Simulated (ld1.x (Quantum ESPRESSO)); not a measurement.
Scattering properties, TM potential for caesium (Cs)

| Item | Value |
| --- | --- |
| Element | caesium (Cs) |
| Generator | ld1.x (Quantum ESPRESSO) 7.5 |
| Type | norm-conserving Troullier–Martins (Kleinman–Bylander form) |
| Functional | LDA (PZ) |
| Relativity | scalar-relativistic |
| Frozen core | [Xe] |
| Valence charge | 1 |
| Reference configuration | 5d0 6s1 6p0 |
| Partial waves | 6s (bound): rc 3.25 bohr; 6p (bound, empty): rc 3.65 bohr; 5d (bound, empty): rc 4.20 bohr |
| Local potential | the d channel |
| Core correction | none |

The phase is arctan(r·u′/u) with u = r·R(r), unwrapped; energies in Ry, scanned from -2 to 5 Ry. A pole is an energy at which the radial function vanishes at the test radius. The pseudo phase is shifted by a multiple of π to meet the all-electron one at the reference energy, and phase errors are pseudo minus all-electron; the curves can meet again beyond the range given. Levels narrower than the energy grid can be missing from the lists of poles.

```
channel  radius (bohr)  reference energy (Ry)  poles, all-electron      poles, pseudo  unbroken range about the reference energy with phases within 0.05 rad  phase error 1 Ry above the reference energy (rad)
      s           4.53                  -0.16    -1.96, 0.69, 3.82  -0.46, 0.78, 3.36                                                            -0.4 to 1.3                                             +0.027
      p           4.53                  -0.06    -0.97, 1.27, 4.57               2.14                                                            -0.7 to 0.0                                             +0.181
      d           4.53                  -0.04           0.30, 2.44         0.30, 2.48                                                              below 1.0                                             +0.047
```

Note: ghost state, extra bound levels that the all-electron valence spectrum of the same l lacks: s at -6.3 eV. A true bound ghost makes a file unfit for plane-wave use.

Phases in the d channel:

```
E (Ry)  all-electron  pseudo
 -2.00         1.413   1.413
 -1.76         1.402   1.402
 -1.52         1.389   1.389
 -1.28         1.371   1.371
 -1.04         1.347   1.347
 -0.80         1.312   1.312
 -0.56         1.250   1.251
 -0.32         1.104   1.105
 -0.08         0.256   0.256
  0.16        -1.390  -1.389
  0.40        -1.643  -1.639
  0.64        -1.785  -1.776
  0.88        -1.990  -1.963
  1.12        -2.684  -2.536
  1.36        -4.075  -3.968
  1.60        -4.450  -4.420
  1.84        -4.579  -4.564
  2.08        -4.647  -4.638
  2.32        -4.693  -4.687
  2.56        -4.731  -4.725
  2.80        -4.766  -4.761
  3.04        -4.804  -4.800
  3.28        -4.855  -4.853
  3.52        -4.939  -4.941
  3.76        -5.139  -5.168
  4.00        -6.062  -6.338
  4.24        -7.347  -7.432
  4.48        -7.612  -7.645
  4.72        -7.708  -7.728
  4.96        -7.759  -7.773
```

Time and hardware: the run behind this needed 1.9 s on one thread (processor not recorded).
